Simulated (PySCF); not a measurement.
Family: lone-pair M6O8 cages. Gas-phase values, no solvent. Each species was relaxed from one start; no search for lower structures was made at this level. In the def2 sets, heavy atoms carry core potentials. Strings in code marks are SMILES.

The LUMO from two functionals at the same geometries (PBE0-D3(BJ)/def2-SVP), both in PySCF: PBE-D3(BJ)/def2-SVP and B3LYP-D3(BJ)/def2-SVP. B3LYP has the VWN-RPA correlation part, as in Gaussian. 

```tsv
species	B3LYP-D3(BJ)/def2-SVP (eV)
Sn6O4(OH)4	-0.57
Sn6O4(OCH3)4	-0.55
Pb6O4(OH)4	-0.34
[Bi6O8]2+	-8.97
```

### Question
What does PBE-D3(BJ)/def2-SVP give for each?

### Answer

- Sn6O4(OH)4: -1.16
- Sn6O4(OCH3)4: -1.15
- Pb6O4(OH)4: -0.89
- [Bi6O8]2+: -9.55
Over these rows, drawn at random from the members with no instability flagged (it was tested for open shells, ions and some series alone), PBE minus B3LYP-D3(BJ): mean -0.58 eV, from -0.61 eV to -0.55 eV.
